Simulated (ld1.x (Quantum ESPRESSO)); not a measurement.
**Logarithmic derivatives: thulium (Tm), PAW**

| Property | Result |
| --- | --- |
| Element | Tm (Z = 69) |
| Generator | ld1.x (Quantum ESPRESSO) 7.5 |
| Type | PAW |
| Functional | PW91 |
| Relativity | fully relativistic |
| Frozen core | [Kr] 4d10 |
| Valence charge | 23 |
| Reference configuration | 4f12.5 5s2 5p6 5d0.5 6s2 6p0 |
| Partial waves | 5s (bound): rcut 1.60, rcutus 1.85 bohr; 6s (bound): rcut 1.60, rcutus 1.85 bohr; 5p (bound): rcut 1.95, rcutus 2.25 bohr; 6p (bound, empty): rcut 1.95, rcutus 2.25 bohr; 5d (bound): rcut 3.00, rcutus 3.35 bohr; 5d channel at 0.9 Ry: rcut 3.00, rcutus 3.35 bohr; 4f (bound): rcut 0.75, rcutus 0.95 bohr; 4f channel at 2.5 Ry: rcut 0.75, rcutus 0.95 bohr |
| Local potential | all-electron potential smoothed inside 1.30 bohr (lloc = -1) |
| Core correction | Bessel-smoothed model core inside 0.50 bohr |
| Augmentation charge | BESSEL, radius 0.65 bohr |

Open shells are filled in proportion to 2j + 1 (rel_dist='average').

The phase is arctan(r·u′/u) with u = r·R(r), unwrapped; energies in Ry, scanned from -6 to 5 Ry. A pole is an energy at which the radial function vanishes at the test radius. The pseudo phase is shifted by a multiple of π to meet the all-electron one at the reference energy, and phase errors are pseudo minus all-electron; the curves can meet again beyond the range given. Levels narrower than the energy grid can be missing from the lists of poles.

Problem. For each channel, where are the poles, and over which energies does the pseudopotential scatter like the atom?

Solution.

```
channel  radius (bohr)  reference energy (Ry)  poles, all-electron      poles, pseudo  unbroken range about the reference energy with phases within 0.05 rad  phase error 1 Ry above the reference energy (rad)
      s           3.66                  -0.31          -4.08, 0.64        -4.08, 0.64                                                              below 2.4                                             +0.000
   p1/2           3.66                  -0.11          -2.41, 1.36  -2.41, 1.29, 4.51                                                              below 2.0                                             -0.008
   p3/2           3.66                  -0.09          -1.97, 1.61  -1.97, 1.55, 4.91                                                              below 2.5                                             -0.005
   d3/2           3.66                  -0.12           0.18, 3.19        -0.03, 1.74                                                           -0.1 to -0.1                                             -0.000
   d5/2           3.66                  -0.10           0.23, 3.26         0.17, 1.80                                                            -0.1 to 0.0                                             +0.000
   f7/2           3.66                  -0.42          -0.42, 2.25        -0.42, 2.25                                                        the whole range                                             +0.000
```

The ghost test of this file was not conclusive.

Phases in the p3/2 channel:

```
E (Ry)  all-electron  pseudo
 -6.00         1.455   1.455
 -5.48         1.449   1.449
 -4.96         1.442   1.442
 -4.44         1.434   1.434
 -3.92         1.424   1.424
 -3.40         1.411   1.411
 -2.88         1.393   1.393
 -2.36         1.361   1.361
 -1.84        -1.742  -1.742
 -1.32        -1.822  -1.822
 -0.80        -1.914  -1.914
 -0.28        -2.164  -2.164
  0.24        -3.511  -3.513
  0.76        -4.457  -4.461
  1.28        -4.650  -4.657
  1.80        -4.742  -4.756
  2.32        -4.818  -4.853
  2.84        -4.921  -5.075
  3.36        -5.194  -6.993
  3.88        -6.819  -7.675
  4.40        -7.571  -7.794
  4.92        -7.719  -7.855
```

Run time: the calculation behind this took 3.4 s of wall time on one thread (processor not recorded).
